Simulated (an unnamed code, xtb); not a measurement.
# CH2F2GeSi: 8 structures ranked

8 gas-phase structures of CH2F2GeSi, found in a search over its isomers (lower ones may exist). Each was relaxed with GFN2-xTB; where two conformers were screened, the lower at r2SCAN-D4/def2-SVP is listed:

A. `F/[SiH]=[CH]\[Ge][F]`, a singlet
B. a singlet given by its coordinates
C. `F[Si]1(F)[CH2][Ge]1`, a singlet
D. `F/[SiH]=[CH]/[Ge][F]`, a singlet
E. a singlet given by its coordinates
F. `F[SiH](F)[CH]=[Ge]`, a singlet
G. `C=[Si](F)[Ge][F]`, a singlet
H. `F[Si](F)=[CH][GeH]`, a singlet

E (Å):

```xyz
7

C     0.9218   -1.8253    2.1524
F    -0.3756    0.1349    1.0500
F    -1.0635   -1.5370    4.1735
Ge   -1.0953   -2.1654    2.4332
Si    0.7810    0.0572    2.2834
H     1.2354   -2.1872    1.1716
H     1.5647   -2.2596    2.9169
```

Close contacts (Å): C1–Ge4 2.06, C1–Si5 1.89, F2–Si5 1.69, F3–Ge4 1.85, Ge4–Si5 2.91, C1–H6 1.09, C1–H7 1.09.

B (Å):

```xyz
7

C    -1.4683   -0.5066    0.0268
F     0.9960    1.0553   -0.3519
F    -1.7478    1.5340   -1.9566
Ge   -2.6120   -0.0252   -1.5083
Si   -0.0610    0.3677    0.6393
H     0.5537    0.7275    1.9050
H    -1.9259   -1.2226    0.7034
```

Close contacts (Å): C1–Ge4 1.97, C1–Si5 1.77, F2–Si5 1.60, F3–Ge4 1.84, C1–H7 1.09, Si5–H6 1.45.

Q: Which do you expect lowest at r2SCAN-D4/def2-SVP, and how would the others follow?

A: Calculated order at r2SCAN-D4/def2-SVP: F (0.000), C (0.764), D (1.231), E (1.233), H (1.365), A (1.407), B (1.459), G (1.740) eV. Less than 1 kcal/mol parts D and E; H and A, so the order within those pairs means little.

Energies above the lowest of each column, in eV; the last columns are at B3LYP-D3(BJ)/def2-SVP geometries and were run for some of them only (a dash: not run or not comparable):

```
structure  GFN2-xTB  HF/STO-3G  r2SCAN-D4/def2-SVP  B3LYP-D3(BJ)/def2-SVP  CCSD(T)/def2-SVP + ΔMP2/def2-TZVPP
        F     0.325      0.000               0.000                  0.000                               0.000
        C     0.949      0.073               0.764                  0.718                               0.726
        D     0.316      1.504               1.231                      –                                   –
        E     0.000      0.142               1.233                      –                                   –
        H     1.316      1.695               1.365                      –                                   –
        A     0.413      1.652               1.407                      –                                   –
        B     0.410      1.829               1.459                      –                                   –
        G     0.666      2.033               1.740                      –                                   –
```

CCSD(T)/def2-SVP + ΔMP2/def2-TZVPP puts F lowest of those it was run on; GFN2-xTB picks E. Some further structures that were screened fall inside this span and aren't listed. Flexible structures stand in one conformer each, not always the lowest. Frequencies (B3LYP-D3(BJ)/def2-SVP) were run for C, F alone. The ΔMP2 step shifts differences by up to 0.157 eV, which makes them less sure. ΔMP2 is the change of the MP2 energy from the smaller to the larger basis.

Over these structures GFN2-xTB departs from r2SCAN-D4/def2-SVP by 0.566 eV on average once a common shift is removed. The r2SCAN-D4/def2-SVP energy: about 5.9 s on a shared host. (unnamed code, xtb 6.7.1.)

Hardware used for the timed runs behind this: 2 threads of AMD EPYC (Zen 3). The machines were shared with other jobs.
